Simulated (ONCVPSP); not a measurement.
## francium, ONCV: configuration errors across variants

- Element: Fr (Z = 87)
- Generator: ONCVPSP 4.0.1
- Type: optimised norm-conserving Vanderbilt (ONCV)
- Functional: PBE
- Relativity: scalar-relativistic
- Frozen core: [Xe] 4f14 5d10
- Valence charge: 9
- Reference configuration: 6s2 6p6 7s0.5 7p0.5
- Partial waves: 6s+7s: rc 2.60 bohr, ncon 3, nbas 6, qcut 5 1/bohr, 2 projectors; 6p+7p: rc 3.05 bohr, ncon 5, nbas 8, qcut 4.5 1/bohr, 2 projectors; d scattering state at 0.07 Ha: rc 2.85 bohr, ncon 3, nbas 6, qcut 3.9 1/bohr, 2 projectors, debl 2.6 Ha
- Local potential: polynomial inside 2.20 bohr (lpopt 5, dvloc0 3 Ha)
- Core correction: Teter function, fcfact 4, rcfact 1.05

In the d channel the program set the typed energies aside and used 0.050, 2.650 Ha.

All-electron excitation energies from the reference (eV): (1) 6s2 6p6 7s1 7p0 -0.792; (2) 6s2 6p6 7s0 7p0 3.243; (3) 6s2 6p6 7s0.5 7p0 0.742; (4) 6s2 6p6 6d0.5 7s0.5 7p0 0.174.

3 further variants failed, have other tests or too few solved ones, and are left out.

Errors AE − PS in meV (a dash: test not solved or not reliable):

```csv
change,(1),(2),(3),(4),bound ghosts,GHOST(+) flags above zero
base,0.0,-0.2,-0.2,-1.2,none,none
s: qcut 2.9,-0.1,-0.3,-0.2,-1.2,none,none
s: qcut 3.6,-0.1,-0.3,-0.2,-1.2,none,none
s: qcut 4.5,-0.1,-0.2,-0.2,-1.2,none,none
s: qcut 4.9,0.0,-0.2,-0.2,-1.2,none,none
s: qcut 5.4,0.0,-0.2,-0.2,-1.2,none,none
s: qcut 6,0.0,-0.2,-0.2,-1.2,none,s
```

Q: Give the same row for: s: qcut 4.

A: -0.1, -0.2, -0.2, -1.2; bound ghosts: none; GHOST(+) flags above zero: none.

Time and hardware: 8 timed runs behind this took 4.2 s of wall time each, on one thread (processor not recorded).
